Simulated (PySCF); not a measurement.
Compound: C5H7OS (doublet state).
Cartesian coordinates in Å at the GFN2-xTB level; atoms count from 1:
```
atom  x, y, z in Å
C1     1.814   -0.604   -0.115
C2     0.807    0.483    0.250
S3    -0.027    0.125    1.833
C4    -1.491   -0.336    1.070
C5    -1.628    0.150   -0.321
C6    -0.272    0.576   -0.824
O7    -0.028    0.937   -1.943
H8     2.616   -0.638    0.619
H9     1.324   -1.574   -0.145
H10    2.236   -0.391   -1.095
H11    1.318    1.445    0.346
H12   -2.327   -0.572    1.696
H13   -2.302    1.016   -0.405
H14   -2.039   -0.616   -0.989
```

The species is `C[C@@H]1S[CH]CC1=O` [radical].

Computed, not measured: UKS B3LYP, pcH-1 on C H O S, non-relativistic, mean-field spin-orbit, GIAO in PySCF. Isolated species at its GFN2-xTB geometry (one conformer only). The geometry wasn't refined by DFT: couplings that depend on bond lengths, twists or pyramidal angles can differ widely from those at the functional's own minimum. No stability test was run, so a lower SCF solution isn't excluded.

The largest Mulliken spin populations are on C4 (+0.83), S3 (+0.20) and C5 (-0.06). The angles at C4 add up to 355.3°, so it is nearly planar; its axial dipolar tensor and the negative coupling of its proton fit spin in a p orbital normal to that plane.

(1) List the C–H protons on four-coordinate carbons next to a three-coordinate spin centre, with their couplings and θ (C–H bond against the normal to the plane of the centre's neighbours, projected along the bond that joins the two).

## Answers

(1) 
```json
{"β H": "H13", "on": "C5", "centre": "C4", "θ (°)": "22", "cos²θ": "0.86", "a (G)": "+38.06"}
{"β H": "H14", "on": "C5", "centre": "C4", "θ (°)": "38", "cos²θ": "0.62", "a (G)": "+23.59"}
```

Couplings in gauss use g_iso = 2.0047.

Time: 77 s wall (grids of density and orbitals included); peak memory 0.96 GiB. Hardware: one thread of an Arm Neoverse V2, shared host with 96 logical CPUs at a one-minute load of 78.
